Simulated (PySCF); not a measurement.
## Electron correlation in Zr (zirconium, neutral)

[Kr] 4d2 5s2, high-spin 3F determinant. Computed with PySCF 2.14 in ANO-RCC-VTZP, with scalar relativity by spin-free X2C-1e. Frozen: [Kr]; 4 electrons correlated.

| level | correlation energy (mhartree) |
| --- | --- |
| CCSD | -57.42 |
| (T) | -2.82 |
| CCSD(T) | -60.24 |

Diagnostics: T1 = 0.023, D1 = 0.0565, largest double amplitude 0.119.

**Question.** Is a single reference adequate?

**Answer.** Mostly. T1 lies below 0.03, but a double amplitude of this size points to a near-degeneracy that CCSD handles and MP2 describes poorly.
